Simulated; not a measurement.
Species: Rn2+. Configuration: [Hg] 6p4 (the NIST ground configuration). Method: scalar-relativistic Kohn-Sham, LDA (Slater exchange, VWN5 correlation), spin-polarised, spherical densities, finite nucleus; open shells are filled with parallel spins first (spin-orbit coupling, left out, can overturn this in heavy ions); Fermi nuclear charge, rms radius 5.6915 fm; hard spherical wall at 2.5 bohr; computed with a radial shooting solver on a logarithmic mesh with Libxc functionals.

Normalised radial functions P(r) = r R(r), r in bohr:

r,6p down
0.001696,0.0053
0.001927,0.0066
0.002208,0.0082
0.002509,0.0100
0.002875,0.0125
0.003294,0.0155
0.003744,0.0189
0.004289,0.0234
0.004875,0.0285
0.005585,0.0350
0.006398,0.0429
0.007272,0.0517
0.008332,0.0628
0.009469,0.0748
0.01085,0.0896
0.01243,0.1062
0.01413,0.1234
0.01618,0.1429
0.01839,0.1617
0.02107,0.1810
0.02395,0.1970
0.02744,0.2096
0.03144,0.2147
0.03573,0.2100
0.04094,0.1915
0.04653,0.1591
0.05331,0.1070
0.06107,0.0373
0.06941,-0.0410
0.07952,-0.1301
0.09038,-0.2090
0.1035,-0.2724
0.1177,-0.2979
0.1348,-0.2749
0.1545,-0.1930
0.1756,-0.0668
0.2011,0.1002
0.2286,0.2573
0.2619,0.3825
0.3001,0.4238
0.3411,0.3625
0.3907,0.1913
0.4441,-0.0423
0.5088,-0.3126
0.5829,-0.5351
0.6625,-0.6402
0.759,-0.5990
0.8627,-0.4095
0.9884,-0.0788
1.123,0.2962
1.287,0.6812
1.474,0.9648
1.676,1.0666
1.92,0.9420
2.182,0.5863
2.5,0.0000

6p down: eigenvalue 12.574 eV, 4 radial nodes at r = 0.0650, 0.186, 0.435, 1.02 bohr, <r> = 1.55 bohr, 90 % of the charge inside 2.05 bohr.

Run time: the calculation behind this took 0.26 s on one thread (processor not recorded).
